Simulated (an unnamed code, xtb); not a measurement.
One start, two levels: H7NSi3 (intended: SMILES N1[SiH2][SiH2][SiH2]1), all coordinates scaled by 1.20.

```xyz
11

N      0.2618    -1.0295     1.4645
Si    -1.4415     0.1430     0.8397
Si    -0.3233     0.8282    -1.4703
Si     1.4845    -0.7184    -0.2889
H      0.8081    -0.3975     2.3988
H     -1.6843     1.5301     1.9031
H     -2.8593    -0.8812     0.6090
H     -1.0861     0.0682    -2.8681
H      0.1502     2.5264    -1.5388
H      1.7300    -2.2322    -1.1610
H      2.9599     0.1630     0.1119
```
Charge 0, spin multiplicity 1.

With GFN2-xTB (xtb) the first stationary point (minimum) lies 142.5 kcal/mol below the start; the intended bonds are there; point group C2v.

Q: What does PBE0/def2-TZVP, restricted as run in the unnamed code give from the same start?

A: The same connectivity: the first stationary point (minimum) lies 151.6 kcal/mol below the start; the intended bonds are there; point group C2v.
Bond lengths (Å): N1–Si2 1.741, N1–Si4 1.741, N1–H5 1.009, Si2–Si3 2.349, Si2–H6 1.492, Si2–H7 1.492, Si3–Si4 2.349, Si3–H8 1.486, Si3–H9 1.486, Si4–H10 1.492, Si4–H11 1.492; angles (°): Si2–N1–Si4 109.6, Si2–N1–H5 125.2, Si4–N1–H5 125.2, N1–Si2–Si3 87.9, N1–Si2–H6 113.5, N1–Si2–H7 113.5, Si3–Si2–H6 117.4, Si3–Si2–H7 117.4, H6–Si2–H7 106.6, Si2–Si3–Si4 74.6, Si2–Si3–H8 117.2, Si2–Si3–H9 117.2, Si4–Si3–H8 117.2, Si4–Si3–H9 117.2 (the first ones only).  Bonds are judged by distance (1.2 times the sum of covalent radii, 1.32 for bridging hydrogen, 1.5 where pieces are held stiffly; atoms across a flat four-ring of two O, N, S or halogen bridges, and doubly bridged s-block atoms, are not joined).
